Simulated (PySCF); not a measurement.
Record of a relaxation.

Species: Mo(PH3)(CO)5, C₅H₃MoO₅P (singlet state).
Bonds: Mo1–P2, Mo1–C6, Mo1–C8, Mo1–C10, Mo1–C12, Mo1–C14, C6–O7, C8–O9, C10–O11, C12–O13, C14–O15. Hydrogens: H3, H4, H5 on P2.

Method: PBE0-D3(BJ)/def2-SVP geometry optimisation, gas phase, def2 core potentials past Kr in PySCF; density fitting, grid level 1; the optimiser is geomeTRIC in internal coordinates, started from a GFN2-xTB structure with every atom displaced at random (about 0.03 Å). The frame can shift and turn from step to step; on so coarse a grid that alone can change the energy by a few meV, and forces under 0.02 eV/Å are noise.

Step 0: E = -26580.7151 eV, largest atomic force 8.861 eV/Å
```
atom  x, y, z in Å  |  force x, y, z in eV/Å
Mo1     0.070   -0.068   -0.425   -3.283   4.511  -0.024
P2     -0.033   -0.012    1.978    1.217   1.037  -1.999
H3      1.002   -0.421    2.725    2.037  -0.546   1.006
H4     -0.830   -0.745    2.697   -2.640  -2.060   1.573
H5     -0.235    1.122    2.713   -0.275   1.338   0.460
C6     -0.006    0.011   -2.404    0.666  -0.753   0.995
O7      0.025   -0.020   -3.534   -0.252   0.252  -1.872
C8      2.027    0.009   -0.472   -6.660  -0.815   0.081
O9      3.111   -0.004   -0.437    8.858   0.224   0.076
C10    -1.972    0.008   -0.426   -1.690  -0.493  -0.057
O11    -3.126    0.003   -0.475    1.382   0.199   0.087
C12     0.043    1.983   -0.446   -0.100   3.412  -0.420
O13    -0.048    3.147   -0.531    0.240  -2.975   0.345
C14    -0.049   -1.956   -0.426    1.003  -6.018  -0.602
O15    -0.013   -3.133   -0.494   -0.502   2.689   0.349
```

Step 1: E = -26581.8942 eV, largest atomic force 1.790 eV/Å
```
atom  x, y, z in Å  |  force x, y, z in eV/Å
Mo1     0.023   -0.028   -0.442   -0.828   1.270  -0.357
P2      0.008    0.005    2.018    0.329  -0.104   0.077
H3      1.140   -0.419    2.743    0.387  -0.024   0.030
H4     -0.859   -0.800    2.765   -0.531  -0.256   0.135
H5     -0.189    1.189    2.762   -0.104   0.255   0.014
C6     -0.023   -0.001   -2.460    0.451  -0.297   0.513
O7     -0.019   -0.019   -3.602   -0.150   0.112  -0.357
C8      2.073   -0.028   -0.409   -1.778  -0.202  -0.045
O9      3.202   -0.041   -0.356    1.713   0.051   0.023
C10    -2.033    0.030   -0.496    0.098  -0.264   0.072
O11    -3.175    0.043   -0.569    0.147   0.085   0.033
C12    -0.018    2.044   -0.453   -0.009   0.102  -0.200
O13    -0.112    3.186   -0.511    0.098  -0.413   0.121
C14    -0.031   -2.040   -0.453    0.333  -1.427  -0.175
O15    -0.019   -3.196   -0.495   -0.155   1.110   0.113
```

Step 2: E = -26581.9742 eV, largest atomic force 0.367 eV/Å
```
atom  x, y, z in Å  |  force x, y, z in eV/Å
Mo1     0.020    0.001   -0.441    0.068   0.179  -0.301
P2     -0.035   -0.020    2.043    0.211  -0.013   0.249
H3      1.113   -0.443    2.775   -0.043   0.035  -0.057
H4     -0.968   -0.841    2.737   -0.028   0.028  -0.072
H5     -0.271    1.173    2.781   -0.019  -0.024  -0.046
C6      0.030    0.005   -2.445   -0.096  -0.102   0.029
O7      0.032    0.001   -3.592    0.016   0.028  -0.026
C8      2.063   -0.009   -0.501   -0.060  -0.019   0.338
O9      3.206   -0.012   -0.514    0.112  -0.002  -0.117
C10    -2.014    0.018   -0.433    0.051   0.014  -0.086
O11    -3.157    0.029   -0.467   -0.194  -0.004   0.040
C12     0.017    2.044   -0.490   -0.138  -0.287   0.070
O13    -0.043    3.182   -0.547    0.081   0.358  -0.001
C14    -0.010   -2.030   -0.426    0.075  -0.021  -0.035
O15    -0.017   -3.173   -0.437   -0.035  -0.172   0.016
```

Step 3: E = -26581.9831 eV, largest atomic force 0.330 eV/Å
```
atom  x, y, z in Å  |  force x, y, z in eV/Å
Mo1    -0.004   -0.001   -0.459    0.158  -0.165   0.202
P2      0.024    0.003    2.036   -0.116  -0.040   0.121
H3      1.197   -0.403    2.736   -0.084   0.017  -0.049
H4     -0.908   -0.807    2.748    0.086   0.050  -0.025
H5     -0.206    1.210    2.755    0.017  -0.046  -0.029
C6     -0.007   -0.021   -2.458    0.057   0.114  -0.113
O7     -0.018   -0.027   -3.605    0.005  -0.032   0.038
C8      2.036   -0.020   -0.402    0.281   0.065  -0.160
O9      3.182   -0.024   -0.371   -0.228  -0.027   0.033
C10    -2.041    0.006   -0.504   -0.051   0.052   0.016
O11    -3.184    0.015   -0.558   -0.048  -0.021   0.025
C12    -0.007    2.038   -0.452   -0.117  -0.105  -0.140
O13    -0.045    3.180   -0.469    0.065   0.190   0.054
C14    -0.020   -2.042   -0.467   -0.032   0.254   0.031
O15    -0.032   -3.184   -0.483    0.007  -0.306  -0.005
```

Step 4: E = -26581.9933 eV, largest atomic force 0.066 eV/Å
```
atom  x, y, z in Å  |  force x, y, z in eV/Å
Mo1     0.008    0.000   -0.454   -0.021  -0.007  -0.014
P2     -0.003   -0.006    2.041   -0.004  -0.005   0.015
H3      1.156   -0.415    2.755   -0.012   0.000  -0.005
H4     -0.939   -0.818    2.739    0.015   0.006  -0.010
H5     -0.241    1.195    2.762    0.001   0.000  -0.007
C6      0.012   -0.010   -2.458   -0.005   0.018   0.001
O7      0.009   -0.015   -3.605    0.008  -0.005   0.008
C8      2.053   -0.016   -0.447    0.021   0.028   0.018
O9      3.197   -0.022   -0.442   -0.049  -0.011  -0.010
C10    -2.037    0.011   -0.469   -0.006   0.005  -0.028
O11    -3.181    0.018   -0.502    0.048  -0.005   0.028
C12    -0.001    2.046   -0.469   -0.043   0.001  -0.029
O13    -0.032    3.190   -0.493    0.040  -0.048   0.023
C14    -0.011   -2.044   -0.451    0.013   0.004   0.008
O15    -0.022   -3.189   -0.462   -0.006   0.019   0.002
```

Step 5: E = -26581.9941 eV, largest atomic force 0.042 eV/Å
```
atom  x, y, z in Å  |  force x, y, z in eV/Å
Mo1     0.007   -0.001   -0.456    0.000  -0.006  -0.015
P2     -0.007   -0.006    2.040    0.000  -0.004   0.001
H3      1.151   -0.414    2.755   -0.003   0.000   0.001
H4     -0.943   -0.819    2.736    0.007   0.004  -0.005
H5     -0.247    1.196    2.758    0.000   0.000  -0.003
C6      0.012   -0.009   -2.459   -0.008   0.003  -0.004
O7      0.011   -0.015   -3.606    0.006   0.000   0.008
C8      2.051   -0.008   -0.452    0.019  -0.009   0.019
O9      3.195   -0.013   -0.450   -0.024   0.001  -0.007
C10    -2.036    0.006   -0.465    0.004   0.006  -0.022
O11    -3.180    0.010   -0.489   -0.004  -0.002   0.018
C12     0.005    2.042   -0.469   -0.040  -0.004  -0.012
O13    -0.013    3.186   -0.488    0.027   0.002   0.013
C14    -0.012   -2.044   -0.451    0.021  -0.011   0.006
O15    -0.025   -3.189   -0.460   -0.005   0.019   0.002
```

Step 6: E = -26581.9947 eV, largest atomic force 0.024 eV/Å
```
atom  x, y, z in Å  |  force x, y, z in eV/Å
Mo1     0.005    0.000   -0.459   -0.008  -0.022   0.000
P2     -0.010   -0.005    2.036    0.000   0.005  -0.017
H3      1.147   -0.411    2.753    0.006  -0.001   0.006
H4     -0.946   -0.818    2.731   -0.003  -0.002   0.004
H5     -0.252    1.198    2.752    0.000   0.001   0.004
C6      0.011   -0.008   -2.462   -0.004  -0.003  -0.004
O7      0.014   -0.013   -3.608    0.002   0.002  -0.002
C8      2.048   -0.009   -0.454    0.005   0.003   0.000
O9      3.192   -0.016   -0.455    0.004  -0.001   0.002
C10    -2.037    0.005   -0.463    0.002  -0.005  -0.007
O11    -3.181    0.007   -0.475   -0.019   0.001   0.005
C12     0.004    2.041   -0.469    0.011   0.009   0.005
O13    -0.001    3.186   -0.478   -0.001   0.013   0.001
C14    -0.007   -2.044   -0.450    0.001   0.004  -0.001
O15    -0.019   -3.188   -0.456    0.003  -0.004   0.003
```

Step 7: E = -26581.9948 eV, largest atomic force under 0.02 eV/Å
```
atom  x, y, z in Å  |  force x, y, z in eV/Å
Mo1     0.003   -0.001   -0.460   -0.002  -0.002   0.004
P2     -0.011   -0.003    2.034    0.000   0.000  -0.013
H3      1.147   -0.409    2.752    0.004   0.000   0.004
H4     -0.946   -0.816    2.730   -0.003  -0.002   0.005
H5     -0.253    1.201    2.749    0.000   0.001   0.003
C6      0.010   -0.009   -2.464   -0.003   0.002  -0.001
O7      0.013   -0.015   -3.610    0.001   0.001  -0.001
C8      2.047   -0.008   -0.454   -0.008  -0.009  -0.005
O9      3.191   -0.013   -0.455    0.007   0.002   0.004
C10    -2.040    0.001   -0.463    0.001   0.002  -0.001
O11    -3.184    0.001   -0.471   -0.001   0.000   0.001
C12     0.007    2.042   -0.466    0.002   0.006  -0.004
O13     0.009    3.186   -0.470   -0.002  -0.005   0.002
C14    -0.008   -2.045   -0.452   -0.001   0.012   0.001
O15    -0.019   -3.189   -0.457    0.004  -0.007   0.002
```

**Question.** Summarise the path.

**Answer.** The energy falls by 29.51 kcal/mol from step 0 to step 7; nine tenths of that is first reached at step 1. It falls at every step. The largest force goes from 8.861 to under 0.02 eV/Å. Among the bonds Mo1–C14 changes most, from 1.892 to 2.044 Å; the atoms move by 0.089 Å rms after alignment.

**Question.** Follow the three bonds and two angles with the largest change from start to end.

**Answer.** 
```csv
step,E above end (kcal/mol),largest force (eV/Å),Mo1–C14 (Å),P2–H4 (Å),Mo1–P2 (Å),H3–P2–H4 (°),C8–Mo1–C14 (°)
0,29.51,8.861,1.892,1.300,2.406,89.6,95.9
1,2.32,1.790,2.013,1.399,2.461,92.9,91.5
2,0.47,0.367,2.032,1.423,2.485,96.1,90.6
3,0.27,0.330,2.042,1.426,2.495,97.5,89.9
4,0.04,0.066,2.044,1.422,2.495,97.2,90.1
5,0.01,0.042,2.044,1.422,2.495,97.2,90.3
6,0.00,0.024,2.044,1.421,2.495,97.2,90.1
7,0.00,under 0.02,2.044,1.421,2.495,97.2,90.1
```

What follows is the cost of the whole optimisation. Time: 4.5 min; peak memory 1.0 GiB. Hardware: one thread of an Arm Neoverse V1, shared host.
